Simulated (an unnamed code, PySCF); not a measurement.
B(H)3(HNMe2) (C2H10BN), SMILES B.N(C)C (of its parts, which are bonded in the computed structure), neutral, multiplicity 1. Atoms are numbered in the order given.

```xyz
14

B      1.5646    -0.1150     0.0000
H      2.0470     0.3608    -1.0217
H      1.5538    -1.3422     0.0000
H      2.0470     0.3608     1.0217
C     -0.6956    -0.0995    -1.2163
N     -0.0020     0.3372     0.0000
C     -0.6956    -0.0995     1.2163
H     -1.7435     0.2397    -1.2250
H     -0.6617    -1.1962    -1.2577
H     -0.1623     0.2934    -2.0900
H      0.0237     1.3584     0.0000
H     -1.7435     0.2397     1.2250
H     -0.6617    -1.1962     1.2577
H     -0.1623     0.2934     2.0900
```

Geometry: PBE0-D3(BJ)/def2-SVP. The isomer is the one that the SMILES or the coordinates give; other isomers of the formula were not compared.

Two levels are set side by side: PBE-D3(BJ)/def2-SVP (unnamed code) and PBE0-D3(BJ)/def2-SVP (unnamed code). Each level has its own optimised geometry; the coordinates shown are those of the second. Frequencies come from the Hessian of PySCF at each geometry. Differences are taken from unrounded values.

```tsv
quantity	PBE0-D3(BJ)	PBE-D3(BJ)	PBE-D3(BJ) minus PBE0-D3(BJ)
mean bond length (Å)	1.220	1.229	0.009
bond B1–N6 (Å)	1.631	1.640	0.009
bond C5–N6 (Å)	1.467	1.480	0.013
bond N6–C7 (Å)	1.467	1.480	0.013
bond B1–H2 (Å)	1.226	1.233	0.007
bond B1–H3 (Å)	1.227	1.235	0.007
bond B1–H4 (Å)	1.226	1.233	0.007
bond C5–H8 (Å)	1.101	1.110	0.008
bond C5–H9 (Å)	1.098	1.106	0.008
bond C5–H10 (Å)	1.096	1.104	0.008
bond N6–H11 (Å)	1.022	1.031	0.009
bond C7–H12 (Å)	1.101	1.110	0.008
bond C7–H13 (Å)	1.098	1.106	0.008
bond C7–H14 (Å)	1.096	1.104	0.008
highest harmonic wavenumber (cm⁻¹)	3531	3402	-129
mean harmonic wavenumber (cm⁻¹)	1548	1499	-49
zero-point energy (kcal/mol)	79.69	77.15	-2.54
```

GGA bonds tend to be longer and softer than those of functionals with exact exchange. Differences between two approximate levels are no errors against the true value.
